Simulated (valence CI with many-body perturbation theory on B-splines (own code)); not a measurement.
# E1 transitions of Rn⁷⁸⁺

Level of theory: configuration interaction combined with many-body perturbation theory (CI+MBPT): six valence electrons over a frozen Dirac-Fock core [He], radial functions for each j: 9 s, 9 p, 8 d, 6 f, 3 g, 1 h, with the one-electron correlation potential Σ1 (screened to all orders), the two-electron term Σ2, the three-electron term Σ3, Breit, model QED; selected single and double excitations, second order for the rest, scaled by the run's own slope (own B-spline code, finite nucleus).

No measured spectrum was set against this ion. As an estimate, large intervals hold to a few tenths of a per cent, small ones and those within an open d or f shell to about a per cent. Among the levels kept, up to 1900 cm⁻¹ of a level comes from second order outside the variational space, and about a tenth of that is noise between levels of different J, which matters for small intervals.

Lines 201 to 228 of 228 in falling wavelength, among levels below 1125.9 Ry, chosen from the strongest by gf and those to the six lowest levels. Wavelengths and rates use the calculated energies. Electric multipoles are in the length gauge with retardation, E1 and E2 with the static RPA response of the core. Weak lines are less certain than strong ones. Lines between different terms over intervals too small for the method are left out, as are lines whose strength nearly cancels. The highest levels of a list are the least certain.

Levels are named by their leading jj configuration (3d3/2^4 stands for four electrons in 3d with j = 3/2), which in mixed levels can hold well under half, so a name can repeat and another be missing. Letters in brackets count levels of one name in rising energy.

```tsv
λ vac (nm)	Upper	Lower	A (s⁻¹)	S (a.u.) with core polarisation	S without
0.1001	(2s 2p1/2^2 2p3/2^2 3p1/2) J=1 [b]	(2s^2 2p1/2 2p3/2^3) J=2	1.24e+11	1.85e-07	1.85e-07
0.1001	(2s 2p1/2^2 2p3/2^2 3p1/2) J=2 [b]	(2s^2 2p1/2 2p3/2^3) J=2	5.94e+11	1.47e-06	1.47e-06
0.09996	(2s 2p1/2^2 2p3/2^2 3p1/2) J=1 [a]	(2s^2 2p1/2 2p3/2^3) J=1	2.28e+10	3.38e-08	3.37e-08
0.09995	(2s 2p1/2^2 2p3/2^2 3p1/2) J=1 [b]	(2s^2 2p1/2 2p3/2^3) J=1	1.53e+11	2.27e-07	2.26e-07
0.09995	(2s 2p1/2^2 2p3/2^2 3p1/2) J=0	(2s^2 2p1/2 2p3/2^3) J=1	1.39e+12	6.86e-07	6.86e-07
0.09994	(2s 2p1/2^2 2p3/2^2 3p1/2) J=2 [b]	(2s^2 2p1/2 2p3/2^3) J=1	1.61e+11	3.96e-07	3.95e-07
0.09739	(2s^2 2p1/2^2 2p3/2 3d3/2) J=1	(2s^2 2p1/2^2 2p3/2^2) J=0	2.69e+14	3.68e-04	3.68e-04
0.09692	(2s^2 2p1/2^2 2p3/2 3d3/2) J=2	(2s^2 2p1/2^2 2p3/2^2) J=2	2.93e+14	6.58e-04	6.59e-04
0.09685	(2s^2 2p1/2^2 2p3/2 3d3/2) J=3	(2s^2 2p1/2^2 2p3/2^2) J=2	9.16e+13	2.87e-04	2.88e-04
0.09681	(2s^2 2p1/2^2 2p3/2 3d3/2) J=1	(2s^2 2p1/2^2 2p3/2^2) J=2	5.03e+14	6.75e-04	6.75e-04
0.09567	(2s^2 2p1/2^2 2p3/2 3d5/2) J=1	(2s^2 2p1/2^2 2p3/2^2) J=0	2.67e+15	3.46e-03	3.46e-03
0.09536	(2s^2 2p1/2^2 2p3/2 3d5/2) J=2	(2s^2 2p1/2^2 2p3/2^2) J=2	1.93e+15	4.12e-03	4.13e-03
0.09523	(2s^2 2p1/2^2 2p3/2 3d5/2) J=3	(2s^2 2p1/2^2 2p3/2^2) J=2	4.33e+15	1.29e-02	1.29e-02
0.09510	(2s^2 2p1/2^2 2p3/2 3d5/2) J=1	(2s^2 2p1/2^2 2p3/2^2) J=2	2.47e+14	3.15e-04	3.15e-04
0.08588	(2s^2 2p1/2 2p3/2^2 3s) J=1 [a]	(2s^2 2p1/2^2 2p3/2^2) J=0	2.07e+11	1.94e-07	1.94e-07
0.08551	(2s^2 2p1/2 2p3/2^2 3s) J=2 [a]	(2s^2 2p1/2^2 2p3/2^2) J=2	4.53e+13	6.99e-05	6.97e-05
0.08542	(2s^2 2p1/2 2p3/2^2 3s) J=1 [a]	(2s^2 2p1/2^2 2p3/2^2) J=2	9.54e+13	8.80e-05	8.78e-05
0.08539	(2s^2 2p1/2 2p3/2^2 3s) J=1 [b]	(2s^2 2p1/2^2 2p3/2^2) J=0	9.18e+13	8.46e-05	8.44e-05
0.08537	(2s^2 2p1/2 2p3/2^2 3s) J=3	(2s^2 2p1/2^2 2p3/2^2) J=2	8.89e+13	1.91e-04	1.91e-04
0.08530	(2s^2 2p1/2 2p3/2^2 3s) J=2 [b]	(2s^2 2p1/2^2 2p3/2^2) J=2	4.75e+13	7.28e-05	7.26e-05
0.08494	(2s^2 2p1/2 2p3/2^2 3s) J=1 [b]	(2s^2 2p1/2^2 2p3/2^2) J=2	2.41e+11	2.19e-07	2.19e-07
0.08204	(2s 2p1/2^2 2p3/2^2 3p1/2) J=3	(2s^2 2p1/2^2 2p3/2^2) J=2	9.61e+14	1.83e-03	1.83e-03
0.08204	(2s 2p1/2^2 2p3/2^2 3p1/2) J=2 [a]	(2s^2 2p1/2^2 2p3/2^2) J=2	3.90e+14	5.31e-04	5.31e-04
0.08175	(2s 2p1/2^2 2p3/2^2 3p1/2) J=1 [a]	(2s^2 2p1/2^2 2p3/2^2) J=0	9.69e+14	7.84e-04	7.84e-04
0.08174	(2s 2p1/2^2 2p3/2^2 3p1/2) J=1 [b]	(2s^2 2p1/2^2 2p3/2^2) J=0	1.69e+12	1.36e-06	1.36e-06
0.08134	(2s 2p1/2^2 2p3/2^2 3p1/2) J=1 [a]	(2s^2 2p1/2^2 2p3/2^2) J=2	4.88e+11	3.89e-07	3.88e-07
0.08133	(2s 2p1/2^2 2p3/2^2 3p1/2) J=1 [b]	(2s^2 2p1/2^2 2p3/2^2) J=2	9.91e+14	7.90e-04	7.89e-04
0.08132	(2s 2p1/2^2 2p3/2^2 3p1/2) J=2 [b]	(2s^2 2p1/2^2 2p3/2^2) J=2	5.91e+14	7.84e-04	7.84e-04
```

Run time: the calculation behind this needed 6.6 min of wall time on one thread of Intel Xeon at 2.3 GHz. The host was shared with other jobs.
